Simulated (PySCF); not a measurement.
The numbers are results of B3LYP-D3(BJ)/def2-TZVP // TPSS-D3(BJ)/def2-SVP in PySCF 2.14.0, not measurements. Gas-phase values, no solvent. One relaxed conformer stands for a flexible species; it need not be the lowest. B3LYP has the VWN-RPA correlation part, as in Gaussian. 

Reference species: [Zn(NH2)(OCH3)] (neutral, multiplicity 1).

The charge on the central atom (Mulliken) is 0.51 e and the mean distance from the central atom to its bonded neighbours comes out as 1.805 Å.

Changed species: [Zn(NH2)(N(CH3)2)] (Y = N(CH3)2; the reference has Y = OCH3).

Q: Predict the effect on the charge on the central atom (Mulliken) and mean distance from the central atom to its bonded neighbours.

A: the charge on the central atom (Mulliken) falls by 0.19 e, to 0.32 e; the mean distance from the central atom to its bonded neighbours increases by 0.017 Å, to 1.822 Å.
